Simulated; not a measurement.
Input (r2SCAN/def2-TZVPD):

Input:
```yaml
crystal:
  periodic: [false, false, false]
  atoms:
    - {symbol: C, position_ang: [-1.79943925, -0.19554981, -0.30553247]}
    - {symbol: C, position_ang: [-0.51248260, -0.03502748, 0.50256221]}
    - {symbol: C, position_ang: [0.78164241, 0.06731417, -0.37023331]}
    - {symbol: O, position_ang: [1.90548821, 0.20653768, 0.30822573]}
    - {symbol: H, position_ang: [-1.75734433, -1.09873935, -0.92416679]}
    - {symbol: H, position_ang: [-1.93721244, 0.65229267, -0.98554235]}
    - {symbol: H, position_ang: [-2.69584437, -0.26564432, 0.32170343]}
    - {symbol: H, position_ang: [-0.55987408, 0.86668066, 1.12501284]}
    - {symbol: H, position_ang: [-0.38022345, -0.88223410, 1.18631418]}
    - {symbol: H, position_ang: [0.54328338, 0.91190750, -1.10595370]}
    - {symbol: H, position_ang: [0.72498623, -0.85698583, -1.04395209]}
basis:
  gaussian:
    orbitals: def2-TZVPD
hamiltonian:
  xc: {name: r2SCAN}
total_charge: -1
output: {forces: true}
```

Output:

```
WARN dft: RAYON_NUM_THREADS=4 ignored (pool sized by the plan → 4); use --threads N
Functional definition: r2SCAN
integrals: 0.10 GiB planned
1063 factors; their error is unknown
mean field: 0.99 GiB planned
mean field evaluation 1: about -5264.5929 eV, gradient 5.2e1 eV
mean field evaluation 2: about -5139.0586 eV, gradient 1.7e2 eV
mean field evaluation 4: about -5270.3992 eV, gradient 1.2e1 eV
mean field evaluation 8: about -5270.9232 eV, gradient 1.3e-1 eV
mean field evaluation 16: about -5270.8867 eV, gradient 9.5e-3 eV
mean field -5270.88668425 eV, -193.7015129108 hartree, gradient 4.3e-5 eV, S^2 0.000000; 0 other end points of the search recorded, 0 dependent functions left out
the calculation of the forces begins
reference -5270.88670016 eV, -193.7015134954 hartree; 17, 17 occupied and 197, 197 virtual orbitals, 1063 factors
Total energy: -5270.88670016 eV, -193.7015134954 hartree
Atom 0 at    -1.799439    -0.195550    -0.305532 Å, force     0.086899     0.010431     0.042913 eV/Å
Atom 1 at    -0.512483    -0.035027     0.502562 Å, force    -0.013450    -0.005194    -0.108755 eV/Å
Atom 2 at     0.781642     0.067314    -0.370233 Å, force    -0.263737    -0.028109    -0.029034 eV/Å
Atom 3 at     1.905488     0.206538     0.308226 Å, force     0.153009     0.017840     0.060554 eV/Å
Atom 4 at    -1.757344    -1.098739    -0.924167 Å, force     0.011247    -0.036200    -0.023030 eV/Å
Atom 5 at    -1.937212     0.652293    -0.985542 Å, force     0.003826     0.036045    -0.025562 eV/Å
Atom 6 at    -2.695844    -0.265644     0.321703 Å, force    -0.018124    -0.001075     0.022451 eV/Å
Atom 7 at    -0.559874     0.866681     1.125013 Å, force    -0.004161     0.049140     0.037988 eV/Å
Atom 8 at    -0.380223    -0.882234     1.186314 Å, force     0.005634    -0.046209     0.041330 eV/Å
Atom 9 at     0.543283     0.911907    -1.105954 Å, force     0.015591     0.039013    -0.010737 eV/Å
Atom 10 at     0.724986    -0.856986    -1.043952 Å, force     0.023264    -0.035682    -0.008119 eV/Å
Dipole moment:    -1.298775    -0.137589    -0.119164 e Å
```
